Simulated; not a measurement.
Sb, configuration [Kr] 4d10 5s2 5p3. All-electron calculation, scalar-relativistic Kohn-Sham, PBEsol, spin-polarised, spherical densities, finite nucleus; open shells are filled with parallel spins first (spin-orbit coupling, left out, can overturn this in heavy ions); Fermi nuclear charge, rms radius 4.6802 fm. Program: a radial shooting solver on a logarithmic mesh with Libxc functionals.

Normalised radial functions P(r) = r R(r), r in bohr:

| r | 5p up |
|---|---|
| 0.002381 | 0.0013 |
| 0.003201 | 0.0022 |
| 0.00427 | 0.0037 |
| 0.00574 | 0.0062 |
| 0.007656 | 0.0101 |
| 0.01029 | 0.0165 |
| 0.01384 | 0.0265 |
| 0.01846 | 0.0408 |
| 0.02482 | 0.0609 |
| 0.03337 | 0.0855 |
| 0.0445 | 0.1092 |
| 0.05983 | 0.1225 |
| 0.08044 | 0.1072 |
| 0.1073 | 0.0494 |
| 0.1442 | -0.0519 |
| 0.1924 | -0.1515 |
| 0.2587 | -0.1769 |
| 0.3478 | -0.0638 |
| 0.4638 | 0.1392 |
| 0.6236 | 0.2833 |
| 0.8384 | 0.2039 |
| 1.118 | -0.0797 |
| 1.503 | -0.4168 |
| 2.021 | -0.6266 |
| 2.696 | -0.6315 |
| 3.625 | -0.4664 |
| 4.835 | -0.2550 |
| 6.5 | -0.0988 |
| 8.739 | -0.0255 |

5p up: eigenvalue -5.472 eV, 3 radial nodes at r = 0.125, 0.383, 1.04 bohr, <r> = 2.87 bohr, 90 % of the charge inside 4.34 bohr.

Timing: the calculation behind this needed 0.2 s (wall time) on one thread (processor not recorded).
